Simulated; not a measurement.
Level of theory: CAM-B3LYP-D3(BJ)/def2-TZVP // PBE0-D3(BJ)/def2-SVP. Gas-phase values, no solvent. One relaxed conformer stands for a flexible species; it need not be the lowest.  In the def2 sets, heavy atoms carry core potentials.

Reference species (SMILES): `CCC[CH2][Bi]([OH])[OH]` (neutral, multiplicity 1).

```json
{
  "LUMO": "0.13 eV",
  "HOMO–LUMO gap": "8.60 eV",
  "HOMO": "-8.47 eV"
}
```

After one change: the LUMO falls by 0.12 eV; the HOMO–LUMO gap drops by 0.78 eV; the HOMO increases by 0.66 eV.

Task: Name the change that produced these shifts. The new species is one of these.
(A) `[CH3][Bi]([OH])[OH]` (O–Bi–O–H torsion 65°, O–Bi–O–H torsion -65°)
(B) `[OH][Bi]([OH])[CH2]C(F)(F)F`
(C) `C[C](C)(C)[Bi]([OH])[OH]`
(D) `[OH][Bi]([OH])[CH]1CCCC1`

Result: C, `C[C](C)(C)[Bi]([OH])[OH]`
